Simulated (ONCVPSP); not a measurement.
Building the ONCV potential for Cf (Z = 98) (PBE, fully relativistic).

Cf (Z = 98), optimised norm-conserving Vanderbilt (ONCV), made with ONCVPSP 4.0.1 (PBE, fully relativistic). Core [Xe] 4f14 5d10, reference 5f10 6s2 6p6 7s2. Waves: 6s+7s: rc 2.55 bohr, ncon 3, nbas 7, qcut 4.6 1/bohr, 2 projectors; 6p: rc 1.75 bohr, ncon 3, nbas 6, qcut 4.1 1/bohr, 2 projectors, debl 1.2 Ha; d scattering state at 0.16 Ha: rc 2.10 bohr, ncon 5, nbas 8, qcut 5.1 1/bohr, 2 projectors, debl 1.2 Ha; 5f: rc 1.00 bohr, ncon 4, nbas 7, qcut 9.7 1/bohr, 2 projectors, debl 2.8 Ha. Local part: polynomial inside 0.90 bohr (lpopt 5, dvloc0 0 Ha). Core correction: none.

Open shells are filled in proportion to 2j + 1.

In the d channel the program set the typed energies aside and used 0.050, 1.250 Ha (j = l + 1/2; the other j can differ).

Question: Estimate the cutoffs (Ha) at which the residual kinetic energy of the hardest occupied pseudo-wave falls to 1 and 0.1 mHa per electron.

Answer: 190 Ha and 217 Ha.

Question: What does a ghost test show?

Answer: Ghosts flagged at negative energy: s at -397.4 eV, p3/2 at -206.9 eV, d5/2 at -23.2 eV, p1/2 at -137.3 eV, d3/2 at -8.7 eV (a further GHOST(-) flag falls on a real empty level of the atom); GHOST(+) flagged for s at 62.4 eV. A true bound ghost makes a file unfit for plane-wave use.

Question: Which valence shell sets the plane-wave cutoff?

Answer: 5f: 190 Ha for 1 mHa per electron, against 32 Ha for 6p.

Its largest configuration-test error is +4.5 meV (5f10 6s2 6p6 7s0). 1 of 4 tests not solved or not reliable.

Cost: the ONCVPSP run behind this needed 7.6 s of wall time on one thread (processor not recorded).
